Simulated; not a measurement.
Relaxation of [BH3N]+ (intended: bonds B1–N2, B1–H3, N2–H4, N2–H5; every atom displaced at random, sigma 0.30 A). Method: frozen-core MP2/def2-TZVP, restricted.

Input:
```yaml
crystal:
  periodic: [false, false, false]
  atoms:
    - { symbol: B, position_ang: [0.8394, 0.2486, -0.3383] }
    - { symbol: N, position_ang: [-0.2659, -0.0644, 0.2355] }
    - { symbol: H, position_ang: [1.5807, -0.4601, 0.1431] }
    - { symbol: H, position_ang: [-0.9282, 1.001, -0.0974] }
    - { symbol: H, position_ang: [-1.2261, -0.7251, 0.0572] }
basis:
  gaussian: { orbitals: def2-TZVP }
correlation:
  method: mp2
scf:
  omitted_lower_state_checks: [cluster_reference, increment]
total_charge: 1
magnetization:
  spin_polarized: false
relax:
  f_tol: 0.004
  max_steps: 150
  escape_saddle: false
```

Output:

```
[...]
these checks for a lower state are left out or cut short: starts, cluster_reference, orbital_swaps, neighbouring_geometries, increment
integrals: 0.02 GiB planned
603 factors; integrals over basis functions are off by at most 3.0e-4 eV
mean field: 0.10 GiB planned
mean field evaluation 16: about -2192.4286 eV, gradient 7.5e-3 eV
mean field -2192.42836054 eV, -80.5702561686 hartree, gradient 1.4e-6 eV, S^2 0.000000; 0 other end points of the search recorded, 0 dependent functions left out
2 core orbitals not correlated
reference -2192.42836054 eV, -80.5702561686 hartree; 5, 5 occupied and 73, 73 virtual orbitals, 603 factors
densities: 0.10 GiB planned
second order -7.89282180 eV of doubles, -0.00000000 eV of singles
the calculation of the forces begins
relax step   2: F+E_penalty+E_count = -2200.32118234 eV  Δ(F+E_penalty+E_count) = -2.248e0 eV  max|allowed force component| = 3.403e0 eV/Å  Δτ_max = 0.1957 Å  (43 SCF iters, accepted)
these checks for a lower state are left out or cut short: starts, cluster_reference, orbital_swaps, neighbouring_geometries, increment
integrals: 0.02 GiB planned
603 factors; integrals over basis functions are off by at most 5.0e-4 eV
mean field: 0.10 GiB planned
mean field -2193.68257813 eV, -80.6163478147 hartree, gradient 9.3e-6 eV, S^2 0.000000; 0 other end points of the search recorded, 0 dependent functions left out
2 core orbitals not correlated
reference -2193.68257813 eV, -80.6163478147 hartree; 5, 5 occupied and 73, 73 virtual orbitals, 603 factors
densities: 0.10 GiB planned
second order -7.52493697 eV of doubles, -0.00000000 eV of singles
the calculation of the forces begins
relax step   3: F+E_penalty+E_count = -2201.20751510 eV  Δ(F+E_penalty+E_count) = -8.863e-1 eV  max|allowed force component| = 5.904e0 eV/Å  Δτ_max = 0.1950 Å  (36 SCF iters, accepted)
these checks for a lower state are left out or cut short: starts, cluster_reference, orbital_swaps, neighbouring_geometries, increment
integrals: 0.02 GiB planned
603 factors; integrals over basis functions are off by at most 4.4e-4 eV
mean field: 0.10 GiB planned
mean field evaluation 32: about -2194.0110 eV, gradient 1.4e1 eV
mean field -2194.48976009 eV, -80.6460112048 hartree, gradient 5.3e-6 eV, S^2 0.000000; 0 other end points of the search recorded, 0 dependent functions left out
2 core orbitals not correlated
reference -2194.48976009 eV, -80.6460112048 hartree; 5, 5 occupied and 73, 73 virtual orbitals, 603 factors
densities: 0.10 GiB planned
second order -7.46242283 eV of doubles, -0.00000000 eV of singles
the calculation of the forces begins
relax step   4: F+E_penalty+E_count = -2201.95218292 eV  Δ(F+E_penalty+E_count) = -7.447e-1 eV  max|allowed force component| = 2.874e0 eV/Å  Δτ_max = 0.2000 Å  (37 SCF iters, accepted)
these checks for a lower state are left out or cut short: starts, cluster_reference, orbital_swaps, neighbouring_geometries, increment
integrals: 0.02 GiB planned
603 factors; integrals over basis functions are off by at most 4.6e-4 eV
mean field: 0.10 GiB planned
mean field -2194.53930426 eV, -80.6478319195 hartree, gradient 1.5e-6 eV, S^2 0.000000; 0 other end points of the search recorded, 0 dependent functions left out
2 core orbitals not correlated
reference -2194.53930426 eV, -80.6478319195 hartree; 5, 5 occupied and 73, 73 virtual orbitals, 603 factors
densities: 0.10 GiB planned
second order -7.49410429 eV of doubles, -0.00000000 eV of singles
the calculation of the forces begins
relax step   5: F+E_penalty+E_count = -2202.03340856 eV  Δ(F+E_penalty+E_count) = -8.123e-2 eV  max|allowed force component| = 7.786e-1 eV/Å  Δτ_max = 0.0888 Å  (34 SCF iters, accepted)
these checks for a lower state are left out or cut short: starts, cluster_reference, orbital_swaps, neighbouring_geometries, increment
integrals: 0.02 GiB planned
603 factors; integrals over basis functions are off by at most 4.5e-4 eV
mean field: 0.10 GiB planned
mean field -2194.55422319 eV, -80.6483801799 hartree, gradient 5.1e-6 eV, S^2 0.000000; 0 other end points of the search recorded, 0 dependent functions left out
2 core orbitals not correlated
reference -2194.55422319 eV, -80.6483801799 hartree; 5, 5 occupied and 73, 73 virtual orbitals, 603 factors
densities: 0.10 GiB planned
second order -7.48370388 eV of doubles, -0.00000000 eV of singles
the calculation of the forces begins
relax step   6: F+E_penalty+E_count = -2202.03792707 eV  Δ(F+E_penalty+E_count) = -4.519e-3 eV  max|allowed force component| = 1.716e-2 eV/Å  Δτ_max = 0.0093 Å  (30 SCF iters, accepted)
these checks for a lower state are left out or cut short: starts, cluster_reference, orbital_swaps, neighbouring_geometries, increment
integrals: 0.02 GiB planned
603 factors; integrals over basis functions are off by at most 4.5e-4 eV
mean field: 0.10 GiB planned
mean field -2194.55406011 eV, -80.6483741870 hartree, gradient 2.1e-6 eV, S^2 0.000000; 0 other end points of the search recorded, 0 dependent functions left out
2 core orbitals not correlated
reference -2194.55406011 eV, -80.6483741870 hartree; 5, 5 occupied and 73, 73 virtual orbitals, 603 factors
densities: 0.10 GiB planned
second order -7.48387790 eV of doubles, -0.00000000 eV of singles
the calculation of the forces begins
relax step   7: F+E_penalty+E_count = -2202.03793801 eV  Δ(F+E_penalty+E_count) = -1.094e-5 eV  max|allowed force component| = 7.908e-3 eV/Å  Δτ_max = 0.0010 Å  (26 SCF iters, accepted)
these checks for a lower state are left out or cut short: starts, cluster_reference, orbital_swaps, neighbouring_geometries, increment
integrals: 0.02 GiB planned
603 factors; integrals over basis functions are off by at most 4.5e-4 eV
mean field: 0.10 GiB planned
mean field evaluation 64: about -2194.5543 eV, gradient 6.3e-2 eV
mean field -2194.55391421 eV, -80.6483688253 hartree, gradient 1.9e-6 eV, S^2 0.000000; 0 other end points of the search recorded, 0 dependent functions left out
2 core orbitals not correlated
reference -2194.55391421 eV, -80.6483688253 hartree; 5, 5 occupied and 73, 73 virtual orbitals, 603 factors
densities: 0.10 GiB planned
second order -7.48403187 eV of doubles, -0.00000000 eV of singles
the calculation of the forces begins
relax step   8: F+E_penalty+E_count = -2202.03794609 eV  Δ(F+E_penalty+E_count) = -8.076e-6 eV  max|allowed force component| = 2.989e-4 eV/Å  Δτ_max = 0.0012 Å  (26 SCF iters, accepted)
these checks for a lower state are left out or cut short: cluster_reference, increment
integrals: 0.02 GiB planned
603 factors; integrals over basis functions are off by at most 4.5e-4 eV
mean field: 0.10 GiB planned
mean field -2194.55391421 eV, -80.6483688253 hartree, gradient 1.9e-6 eV, S^2 0.000000; 1 other end points of the search recorded, 0 dependent functions left out
2 core orbitals not correlated
reference -2194.55391421 eV, -80.6483688253 hartree; 5, 5 occupied and 73, 73 virtual orbitals, 603 factors
densities: 0.10 GiB planned
second order -7.48403187 eV of doubles, -0.00000000 eV of singles
the calculation of the forces begins
Total energy: -2202.03794609 eV, -80.9234019238 hartree
Atom 0 at     0.770206    -0.122302    -0.002273 Å, force    -0.000073    -0.000109    -0.000019 eV/Å
Atom 1 at    -0.531335     0.084428     0.001601 Å, force     0.000299    -0.000038     0.000018 eV/Å
Atom 2 at     1.925877    -0.305968    -0.005718 Å, force    -0.000073     0.000137     0.000008 eV/Å
Atom 3 at    -0.948292     1.016862    -0.001482 Å, force     0.000031     0.000091    -0.000004 eV/Å
Atom 4 at    -1.216557    -0.673020     0.007972 Å, force    -0.000185    -0.000081    -0.000003 eV/Å
Dipole moment:     0.101134    -0.016062    -0.000298 e Å
Checks for a lower state left out: cluster_reference, increment
```

Vibrations at the relaxed geometry, end of the output:

```
reference -2194.55301670 eV, -80.6483358422 hartree; 5, 5 occupied and 73, 73 virtual orbitals, 599 factors
densities: 0.10 GiB planned
second order -7.48489397 eV of doubles, -0.00000000 eV of singles
the calculation of the forces begins
Total energy: -2202.03794552 eV, -80.9234019028 hartree
Atom 0 at     0.770206    -0.122302    -0.002273 Å, force    -0.000071    -0.000109     0.000001 eV/Å
Atom 1 at    -0.531335     0.084428     0.001601 Å, force     0.000302    -0.000037    -0.000001 eV/Å
Atom 2 at     1.925877    -0.305968    -0.005718 Å, force    -0.000074     0.000137    -0.000000 eV/Å
Atom 3 at    -0.948291     1.016862    -0.001482 Å, force     0.000030     0.000091    -0.000001 eV/Å
Atom 4 at    -1.216557    -0.673020     0.007972 Å, force    -0.000187    -0.000082     0.000001 eV/Å
Dipole moment:     0.101134    -0.016062    -0.000301 e Å
Vibrations: 562.37 661.53 760.79 925.35 1452.64 1605.32 2919.68 3454.20 3535.71 cm⁻¹, zero-point energy 0.984285 eV
Checks for a lower state left out: cluster_reference, increment
```

Outcome: the intended bonds are there; minimum. Bonds are judged by distance (1.2 times the sum of covalent radii, 1.32 for bridging hydrogen, 1.5 where pieces are held stiffly; atoms across a flat four-ring of two O, N, S or halogen bridges, and doubly bridged s-block atoms, are not joined).
